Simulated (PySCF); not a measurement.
Several orderings of computed values.

Species are written as SMILES; each is one conformer at its optimised geometry, gas phase, non-relativistic unless stated. Electronic properties by PySCF.

Dipoles, sizes and rotational constants follow the conformer. The torsions of the flexible species, by atom-mapped SMILES:
- `[CH2:1]=[CH:2][P:3]1[CH2:4][CH:5]([CH3:6])[CH2:7]1`: C1–C2–P3–C4 142°
- `[CH3:1][NH:2][C@@H:3]1[CH2:4][CH2:5][SiH2:6]1`: C1–N2–C3–C4 -177°
- `[CH2:1]=[CH:2][CH2:3][N:4]([CH3:5])[SiH3:6]`: C1–C2–C3–N4 -130°, C2–C3–N4–C5 68°
- `[CH2:1]=[C:2]([Cl:3])[O:4]/[CH:5]=[CH:6]\[F:7]`: C1–C2–O4–C5 174°, C2–O4–C5–C6 -179°
- `[CH3:1][CH:2]([CH3:3])[S@@:4](=[O:5])[CH2:6][F:7]`: C1–C2–S4–O5 -35°, C2–S4–C6–F7 59°
- `[CH2:1]=[CH:2][CH+:3][CH2:4][F:5]`: C1–C2–C3–C4 180°, C2–C3–C4–F5 0°
- `[CH3:1][C@@H:2]([F:3])[CH2:4][S@:5]([CH3:6])=[O:7]`: C1–C2–C4–S5 148°, C2–C4–S5–C6 75°

The conformers of `C[Si@H]1CCCN1` and `CN1CCC[SiH2]1` aren't listed.

(1) Rank by lowest triplet excitation (Tamm–Dancoff), lowest first (TDA wB97X-D/def2-SVPD at GFN2-xTB geometries).
A. `Cc1[nH]ccp1`
B. `CN[C@@H]1CC[SiH2]1`
C. `C[Si@H]1CCCN1`
D. `C=CP1CC(C)C1`
E. `C1[SiH2]SC(CC=1)=C`
F. `C=CCN(C)[SiH3]`

(2) Give the two extremes of that set in kJ/mol.

(3) Rank by dipole moment, highest first (wB97X-D/def2-SVPD at GFN2-xTB geometries).
A. `CC(C)[S@@](=O)CF`
B. `C=C(Cl)O/C=C\F`
C. `N(C)[C@H]1[SiH2]CC1`
D. `C=C1CC=C[SiH2]S1`
E. `C=CCN(C)[SiH3]`
F. `C=CP1CC(C)C1`
G. `Cc1[nH]ccp1`

(4) By how much do the two ends of that ranking differ?

(5) Rank by HOMO energy, highest first (wB97X-D/def2-SVPD at GFN2-xTB geometries).
A. `CN1CCC[SiH2]1`
B. `[Si@@H]1(C)NCCC1`
C. `C([CH+]C=C)F`
D. `c1(C)[nH]ccp1`
E. `[SiH2]1C=CCC(=C)S1`

(6) By how much do the two ends of that ranking differ?

(7) Rank by smallest rotational constant, lowest first (GFN2-xTB).
A. `CC1=PC=CN1`
B. `C=CCN(C)[SiH3]`
C. `C=C[CH+]CF`
D. `F[C@H](C)C[S@](C)=O`
E. `F/C=C\OC(=C)Cl`

(8) Rank by HOMO–LUMO gap, highest first (wB97X-D/def2-SVPD at GFN2-xTB geometries).
A. `C[Si@H]1CCCN1`
B. `CC(C)[S@@](=O)CF`
C. `C=CCN(C)[SiH3]`
D. `CN[C@@H]1CC[SiH2]1`
E. `C=C[CH+]CF`
F. `C=C1CC=C[SiH2]S1`
G. `CC1=PC=CN1`

(9) Rank by lowest singlet excitation, lowest first (TDDFT wB97X-D/def2-SVPD at GFN2-xTB geometries).
A. `CC(C)[S@@](=O)CF`
B. `C=CCN(C)[SiH3]`
C. `C[Si@H]1CCCN1`
D. `C=C[CH+]CF`

## Answers

(1) A (3.56 eV), E (4.04 eV), D (4.49 eV), F (4.64 eV), B (5.51 eV), C (6.08 eV).

(2) `Cc1[nH]ccp1`: 344 kJ/mol; `C[Si@H]1CCCN1`: 586 kJ/mol.

(3) G (3.57 D), A (2.34 D), D (2.11 D), F (1.47 D), B (1.29 D), C (0.96 D), E (0.68 D).

(4) By 2.89 D, between `Cc1[nH]ccp1` and `C=CCN(C)[SiH3]`.

(5) D (-7.79 eV), A (-7.97 eV), E (-8.15 eV), B (-8.37 eV), C (-16.70 eV).

(6) By 8.91 eV, between `Cc1[nH]ccp1` and `C=C[CH+]CF`.

(7) E (0.908 GHz), D (1.221 GHz), B (1.282 GHz), A (1.985 GHz), C (2.381 GHz).

(8) A (10.68 eV), B (10.49 eV), C (10.11 eV), D (10.01 eV), G (9.47 eV), F (9.13 eV), E (8.73 eV).

(9) D (4.95 eV), A (5.56 eV), B (5.72 eV), C (6.25 eV).

Time and hardware: 11 timed runs behind this (inputs of 11 to 18 atoms) needed 14 s to 1.7 min of wall time each (median 54 s), on one thread of various AMD EPYC and Arm Neoverse processors (where recorded). Some hosts were shared, so the times are rough.
